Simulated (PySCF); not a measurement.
## Magnetisability: `C/C=C\CC(=O)O`, C₅H₈O₂

Molfile (atoms numbered from 1):
```
C5H8O2
     RDKit          3D

 15 14  0  0  0  0  0  0  0  0999 V2000
    1.9021   -1.2378    0.2105 C   0  0  0  0  0  0  0  0  0  0  0  0
    1.5831   -0.0083   -0.5745 C   0  0  0  0  0  0  0  0  0  0  0  0
    0.5154    0.7669   -0.4713 C   0  0  0  0  0  0  0  0  0  0  0  0
   -0.6441    0.5843    0.4580 C   0  0  0  0  0  0  0  0  0  0  0  0
   -1.9547    0.5228   -0.2917 C   0  0  0  0  0  0  0  0  0  0  0  0
   -2.1297    0.7763   -1.4507 O   0  0  0  0  0  0  0  0  0  0  0  0
   -2.9571    0.1473    0.5199 O   0  0  0  0  0  0  0  0  0  0  0  0
    2.0014   -2.0866   -0.4660 H   0  0  0  0  0  0  0  0  0  0  0  0
    2.8557   -1.1118    0.7227 H   0  0  0  0  0  0  0  0  0  0  0  0
    1.1415   -1.4710    0.9489 H   0  0  0  0  0  0  0  0  0  0  0  0
    2.3362    0.2539   -1.3066 H   0  0  0  0  0  0  0  0  0  0  0  0
    0.4190    1.6232   -1.1243 H   0  0  0  0  0  0  0  0  0  0  0  0
   -0.7154    1.4382    1.1404 H   0  0  0  0  0  0  0  0  0  0  0  0
   -0.5623   -0.3141    1.0686 H   0  0  0  0  0  0  0  0  0  0  0  0
   -3.7956    0.1245    0.0321 H   0  0  0  0  0  0  0  0  0  0  0  0
  1  2  1  0
  2  3  2  0
  3  4  1  0
  4  5  1  0
  5  6  2  0
  5  7  1  0
  1  8  1  0
  1  9  1  0
  1 10  1  0
  2 11  1  0
  3 12  1  0
  4 13  1  0
  4 14  1  0
  7 15  1  0
M  END
```

The calculation used GIAO B3LYP/pcSseg-1 magnetisability, rotational g tensor and spin-rotation constants, non-relativistic, gas phase (PySCF 2.14.0). Geometry: GFN2-xTB.

**Question.** How diamagnetic is it, and how anisotropic?

**Answer.** Isotropic -985 × 10⁻³⁰ J/T², or -59.3 × 10⁻⁶ cm³/mol; principal values -1109, -966, -881 × 10⁻³⁰ J/T², anisotropy 200 × 10⁻³⁰ J/T² (root of half the summed squared differences of the principal values). The susceptibility is in cgs units.

**Question.** Split it along the inertial axes a, b, c into diamagnetic and paramagnetic parts about the centre of mass, with the quadrupole moment.

**Answer.** 
```
axis  χ (10⁻⁶ cm³/mol)  diamagnetic (10⁻⁶ cm³/mol)  paramagnetic (10⁻⁶ cm³/mol)  summed x² of all electrons (Å²)  quadrupole Θ (D Å)
   a             -57.4                      -297.2                        239.8                            207.2               +8.06
   b             -54.0                      -977.2                        923.1                             46.9               -6.69
   c             -66.6                     -1078.0                       1011.5                             23.1               -1.37
```
Anisotropies 2χaa − χbb − χcc = +5.8 and 2χbb − χaa − χcc = +15.9 × 10⁻⁶ cm³/mol. Θ is traceless in Buckingham's convention.

**Question.** And the rotational g tensor?

**Answer.** 
| axis | rotational constant (GHz) | g | nuclear part | electronic part |
| --- | --- | --- | --- | --- |
| a | 5.8985 | -0.0574 | 0.6071 | -0.6645 |
| b | 1.3435 | -0.0097 | 0.5729 | -0.5826 |
| c | 1.2099 | -0.0034 | 0.5715 | -0.5749 |

Asymmetric top; isotopes 12C, 1H, 16O; no vibrational averaging.

Timing: the PySCF run behind this (15 atoms in its input) took 40 s on one thread of Arm Neoverse N1, with a peak memory of 0.75 GiB. The host was shared, so the time is rough.
